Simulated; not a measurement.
`C[SiH](I)C=N` → `N=CI` + `C[SiH]` at 298.15 K and 1 bar (silylene formation by 1,1-elimination).

Gas-phase electronic energies from the program, PBE0-D4/def2-TZVP geometries. CCSD(T)/CBS is the MP2 limit (def2-TZVPP, def2-QZVPP) plus CCSD(T) − MP2 in def2-TZVPP, frozen cores. This one scheme is used for every species. def2 core potentials past Kr. For I outer-core shells are correlated without core-valence functions, which leaves a few kJ/mol of doubt a bond. Each species was taken in one conformer, which may not be the lowest.

```json
{"species": "`C[SiH](I)C=N`", "CCSD(T)/CBS energy (Eh)": "-720.96820", "H − E (kJ/mol)": "227.0", "S (J/(mol·K))": "377.8"}
{"species": "`N=CI`", "CCSD(T)/CBS energy (Eh)": "-391.36369", "H − E (kJ/mol)": "91.7", "S (J/(mol·K))": "280.2"}
{"species": "`C[SiH]`", "CCSD(T)/CBS energy (Eh)": "-329.46712", "H − E (kJ/mol)": "122.3", "S (J/(mol·K))": "261.2"}
```

H − E and S are ideal-gas, rigid-rotor, harmonic terms from PBE0-D4/def2-TZVP, for one conformer and one mirror image of each species. 1 Eh = 2625.50 kJ/mol, R = 8.31446 J/(mol·K).

Problem. By hand: ΔE, ΔH, ΔS and ΔG.

Solution. ΔE = (-391.36369) + (-329.46712) − (-720.96820) = 0.13739 Eh = 360.7 kJ/mol. Δ(H − E) = 91.7 + 122.3 − 227.0 = -13.0, so ΔH = 347.7 kJ/mol. ΔS = 280.2 + 261.2 − 377.8 = 163.6 J/(mol·K). ΔG = 347.7 − 298.15 × (163.6)/1000 = 298.9 kJ/mol.

Problem. By hand: the equilibrium constant, and the temperature at which ΔG would vanish if ΔH and ΔS stayed fixed.

Solution. log₁₀ K = −ΔG/(RT ln 10) = -52.4. ΔG = 0 at ΔH/ΔS = 2125 K.

The number of gas molecules changes by +1, which sets the sign of ΔS. A doubt of 5 kJ/mol in ΔE shifts log₁₀ K by 0.9 here. Other conformers and mirror images would add mixing entropy, several J/(mol·K) or more a flexible species. Modes under 60 cm⁻¹, often nearly free rotors, make the harmonic entropy too high. These are equilibria of isolated gas molecules and say nothing of rates. Largest T1 diagnostic: 0.012 (customary marks: 0.02 for closed shells, 0.045 for open ones).

Wall-clock times of runs on species here (5 to 11 atoms): PBE0-D4/def2-TZVPP single point (3 runs), 0.9 to 3.2 s each on 2 to 4 threads; PBE0-D4/def2-TZVP relaxation (3 runs), 9 to 31 s each on 2 to 4 threads; MP2/def2-QZVPP single point (2 runs), 6 to 29 s each on 2 to 4 threads; CCSD(T)/def2-TZVPP single point (3 runs), 4.3 s to 3.1 min each on 2 to 4 threads; PBE0-D4/def2-TZVP vibrational analysis (3 runs), 24 s to 2.9 min each on 2 to 4 threads; CCSD(T)/def2-QZVPP single point, 3.9 min on 2 threads. They ran on Arm Neoverse V2 or Intel Xeon at 2.8 GHz (where recorded). Some hosts were shared, so the times are rough. The program was a development build.
